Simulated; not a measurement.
**Ligand exchange: Sn(CH3)Br + C2H9NSi → Sn(CH3)(NH2) + C2H7BrSi**

Species: Sn(CH3)Br, singlet; C2H9NSi `CC[SiH2]N`, singlet; Sn(CH3)(NH2), singlet; C2H7BrSi `CC[SiH2]Br`, singlet. The partners trade Br for NH2: Sn–Br and Si–NH2 bonds give way to Sn–NH2 and Si–Br.

Shapes, held fixed at every level: PBE0-D4/def2-TZVP. Flexible molecules stand in one conformer, not always the lowest. Programs: an electronic-structure code. The zero-point and thermal change to 298 K, harmonic and unscaled (PBE0-D4/def2-TZVP), is -0.9 kJ/mol.

Question: Estimate ΔH(298 K) of this reaction.

Answer: The highest level, CCSD(T)/def2-TZVPP, gives ΔH(298 K) = +48.4 kJ/mol; the levels span +48.4 to +72.2. The column of differences is taken from that level and isn't an error. No measured value is set beside it here. For atoms past krypton def2 sets carry core potentials with scalar relativity. Relativity is left out for Br. Outer-core shells of Br, Sn are correlated, in sets that cover them unevenly.

```json
{"level": "HF/def2-TZVPP", "kind": "Hartree–Fock", "ΔH(298 K) (kJ/mol)": "+72.2", "less CCSD(T)/def2-TZVPP": "+23.8"}
{"level": "r2SCAN-D4/def2-TZVPP", "kind": "meta-GGA", "ΔH(298 K) (kJ/mol)": "+52.7", "less CCSD(T)/def2-TZVPP": "+4.3"}
{"level": "B3LYP-D4/def2-TZVPP", "kind": "global hybrid", "ΔH(298 K) (kJ/mol)": "+58.4", "less CCSD(T)/def2-TZVPP": "+10.0"}
{"level": "B2PLYP/def2-TZVPP", "kind": "double hybrid", "ΔH(298 K) (kJ/mol)": "+54.3", "less CCSD(T)/def2-TZVPP": "+5.9"}
{"level": "MP2/def2-SVP", "kind": "perturbation theory", "ΔH(298 K) (kJ/mol)": "+51.2", "less CCSD(T)/def2-TZVPP": "+2.8"}
{"level": "CCSD/def2-SVP", "kind": "coupled cluster or CI", "ΔH(298 K) (kJ/mol)": "+56.1", "less CCSD(T)/def2-TZVPP": "+7.7"}
{"level": "CCSD(T)/def2-TZVPP", "kind": "coupled cluster or CI", "ΔH(298 K) (kJ/mol)": "+48.4", "less CCSD(T)/def2-TZVPP": "0.0"}
```

Cost: 24 timed runs behind this (inputs of 6 to 13 atoms) took 2.5 s to 2.2 min of wall time each (median 4.4 s), on 2 to 4 threads of Arm Neoverse V1 or Intel Xeon Platinum 8581C (where recorded). Among them: r2SCAN-D4/def2-TZVPP single point (4 runs), 2.5 to 4.7 s each; CCSD(T)/def2-SVP single point (4 runs), 2.8 to 4.5 s each; CCSD(T)/def2-TZVPP single point (4 runs), 25 s to 2.2 min each; PBE0-D4/def2-TZVP vibrational analysis (4 runs), 57 s to 2.2 min each. The times give a sense of scale, and aren't a controlled comparison. Some hosts were shared with other jobs. The program was a development build.
